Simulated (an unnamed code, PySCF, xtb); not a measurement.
Pulling on the N5–H6 bond in BH6N (SMILES B.N) (multiplicity 1 held, fragments rigid). Energies count from the point at 1.016 Å.
Geometry at that point (charge 0, multiplicity 1):
```xyz
8

B      0.24111     0.71647     0.54143
H      1.06053     0.26654     1.30683
H      0.69017     1.54277    -0.21704
H     -0.78509     1.06009     1.07862
N     -0.18886    -0.56121    -0.42411
H     -0.58239    -1.31761     0.12826
H      0.61665    -0.92531    -0.92480
H     -0.88340    -0.28034    -1.11029
```

Restricted levels (R-, RO-) in cc, def2 and unpolarised 6-31G sets keep to the state of the molecule at rest. Levels need not reach the same state.

Rows in 6-31G* carry no dispersion term and start afresh at each structure (6-31G* with six Cartesian d functions). MP2/6-31G* freezes PySCF's default core.

Run with the unnamed code (Gaussian orbitals); PySCF for 6-31G* rows; xtb for the GFN methods. Values without a source in brackets are computed. The GFN methods have no spin term and hold the electronic entropy of 300 K.

Question: One of these levels gives 4.814 eV for the energy at R = 3.251 Å. Which?
A) GFN2-xTB
B) R-MP2/6-31G*
C) R-HF/cc-pVTZ

Answer: A, GFN2-xTB. The others give 9.000 (R-HF/cc-pVTZ), 5.916 (R-MP2/6-31G*)

Doubts at one or more of the structures used: a restricted determinant that unrestricted orbitals would lower (R-HF/cc-pVTZ, R-MP2/6-31G*).

The unnamed code is an electronic-structure program.
